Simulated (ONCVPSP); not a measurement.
**What one change does to a pseudopotential (curium, ONCV)**

```json
{
 "Element": "curium (Cm)",
 "Generator": "ONCVPSP 4.0.1",
 "Type": "optimised norm-conserving Vanderbilt (ONCV)",
 "Functional": "PBE",
 "Relativity": "non-relativistic",
 "Frozen core": "[Xe] 4f14 5d10",
 "Valence charge": "18",
 "Reference configuration": "5f7 6s2 6p6 6d1 7s1 (charge +1)",
 "Partial waves": "6s+7s: rc 2.70 bohr, ncon 4, nbas 8, qcut 5.4 1/bohr, 2 projectors; 6p: rc 2.60 bohr, ncon 4, nbas 8, qcut 4.9 1/bohr, 1 projector; 6d: rc 3.00 bohr, ncon 4, nbas 9, qcut 5.6 1/bohr, 2 projectors, debl 1.8 Ha; 5f: rc 1.10 bohr, ncon 5, nbas 8, qcut 9.7 1/bohr, 2 projectors, debl 2.6 Ha",
 "Local potential": "polynomial inside 0.90 bohr (lpopt 5, dvloc0 2 Ha)",
 "Core correction": "Teter function, parameters optimised by the program"
}
```

Change: p: rc 3.

Cutoffs: the cutoffs (Ha) at which the residual kinetic energy of the hardest occupied pseudo-wave falls to 1 and 0.1 mHa per electron; they do not see the model core or the augmentation charge, which bear on the density cutoff. Errors are all-electron minus pseudo energies relative to the spin-unpolarised reference configuration.

Problem. How do hardness, ghosts and transferability respond?

Solution. The potential gets neither clearly harder nor softer (191 Ha and 217 Ha → 191 Ha and 217 Ha); both files keep a bound ghost (d, p, s); of the 4 tests that both files solve, the error grows in 1 and shrinks in 0 by more than 15 % and 0.3 meV (median size 0.2 → 3.1 meV).

| quantity | base | changed |
| --- | --- | --- |
| cutoff, loose | 191 Ha | 191 Ha |
| cutoff, tight | 217 Ha | 217 Ha |
| loose cutoff by channel | s 8.6 Ha, p 5.4 Ha, d 6.3 Ha, f 191 Ha | s 8.6 Ha, p 5.2 Ha, d 6.3 Ha, f 191 Ha |
| bound ghosts | s, p, d | s, p, d |
| GHOST(+) flags under 300 eV | s at 23.1 eV | s at 23.1 eV |
| error for 5f7 6s2 6p6 6d1 7s2, meV [ΔE -5.81 eV] | -0.2 | -0.1 |
| error for 5f7 6s2 6p6 6d1 7s0, meV [ΔE 10.66 eV] | -0.2 | +0.2 |
| error for 5f7 6s2 6p6 6d0 7s0, meV [ΔE 30.36 eV] | +0.2 | +6.0 |
| error for 5f7 6s2 6p6 6d0 7s2, meV [ΔE 1.29 eV] | -10 | -8.8 |
| s: phases at 2.74 bohr within 0.05 rad from the reference energy up to (Ha; the scan ends near 5) | 0.8 | 0.8 |
| d: phases at 3.05 bohr within 0.05 rad from the reference energy up to (Ha; the scan ends near 5) | 4.2 | 4.2 |
| f: phases at 1.12 bohr within 0.05 rad from the reference energy up to (Ha; the scan ends near 5) | to the end of the scan | to the end of the scan |
| rms error of d²Exc/dni dnj with the model core, mHa | 1.01 | 1.07 |

 A true bound ghost makes a file unfit for plane-wave use even where its test errors are small: the radial tests pick states by their node count and pass the ghost by.

Timing: two timed runs behind this needed 15 s of wall time each, on one thread (processor not recorded).
